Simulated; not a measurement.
Program: an electronic-structure code. Geometries: PBE0-D4/def2-TZVP. ΔE: electronic, gas phase. CCSD(T)/CBS is the MP2 limit (def2-TZVPP, def2-QZVPP) plus CCSD(T) − MP2 in def2-TZVPP, frozen cores. This one scheme is used for every species. Functionals use def2-TZVPP. Elements past krypton have def2 core potentials. For I outer-core shells are correlated without core-valence functions, which leaves a few kJ/mol of doubt a bond. One conformer a species, not always the lowest.

Consider the formal hydrolysis of the Al–C bond: `C[CH2][AlH][I]` + H₂O → `[OH][AlH][I]` + `CC`.

`C[CH2][AlH][I]`:

```xyz
10

C     0.758   -1.070    0.199
C    -0.276   -0.293   -0.610
Al   -0.799    1.468    0.045
I     0.193    2.320    2.157
H     0.419   -1.245    1.223
H     0.973   -2.045   -0.248
H     1.703   -0.527    0.272
H     0.067   -0.150   -1.644
H    -1.205   -0.872   -0.710
H    -1.835    2.414   -0.685
```

H₂O:

```xyz
3

O     0.119    0.024    0.370
H    -0.291    0.713   -0.158
H     0.172   -0.737   -0.212
```

`[OH][AlH][I]`:

```xyz
5

O     0.562    0.259    1.186
Al   -0.451   -0.196   -0.082
I     0.312    0.103   -2.415
H     1.433    0.635    1.062
H    -1.857   -0.801    0.249
```

`CC`:

Z-matrix (Å, degrees):
```
C
C 1 1.519
H 1 1.093 2 111.4
H 1 1.093 2 111.4 3 120.0
H 1 1.093 2 111.4 3 -120.0
H 2 1.093 1 111.4 3 180.0
H 2 1.093 1 111.4 3 -60.0
H 2 1.093 1 111.4 3 60.0
```

```tsv
level	ΔE (kJ/mol)
r2SCAN-D4	-154.2
ωB97X-V	-151.6
B2PLYP	-159.2
PBE	-146.3
HF/def2-TZVPP	-168.9
HF/def2-QZVPP	-169.3
HF/CBS(def2)	-169.3
CCSD/CBS(def2)	-149.7
```

Q: What does CCSD(T)/CBS give? (Estimate.)

A: Computed: -147.2 kJ/mol. The listed levels differ from it by -7.0, -4.4, -12.0, 0.9, -21.7, -22.1, -22.1, -2.5 kJ/mol.

Largest T1 diagnostic among the species: 0.010.

In def2-TZVPP, CCSD(T) changes the Hartree–Fock value by +18.4 kJ/mol (the triples alone add +2.5 kJ/mol) and MP2 changes it by +17.0 kJ/mol. The D4 term adds +7.1 kJ/mol with B3LYP and +4.2 kJ/mol with PBE0; it sums over pairs of atoms, weighted by their polarisabilities, and B3LYP, whose exchange is more repulsive, gets the larger term.

B3LYP here is the variant with VWN-RPA as its local correlation; programs differ in this.

CCSD(T)/CBS has its own doubt, a few kJ/mol and more with outer-core shells, so smaller differences from it don't rank the levels.

Wall-clock times of runs on species here (3 to 10 atoms): PBE0-D4/def2-TZVPP single point (4 runs), 0.2 to 3.2 s each on 2 to 4 threads; r2SCAN-D4/def2-TZVPP single point (4 runs), 0.45 to 5.5 s each on 2 to 4 threads; PBE0-D4/def2-TZVP relaxation (4 runs), 0.8 to 20 s each on 2 to 4 threads; CCSD(T)/def2-TZVPP single point (4 runs), 0.3 s to 3 min each on 2 to 4 threads; PBE0-D4/def2-TZVP vibrational analysis (3 runs), 0.8 to 38 s each on 2 threads; CCSD(T)/def2-QZVPP single point (2 runs), 1.4 s to 4.8 min each on 2 threads. They ran on Arm Neoverse V1 or Intel Xeon Platinum 8375C (where recorded). Some hosts were shared, and the program was a development build.
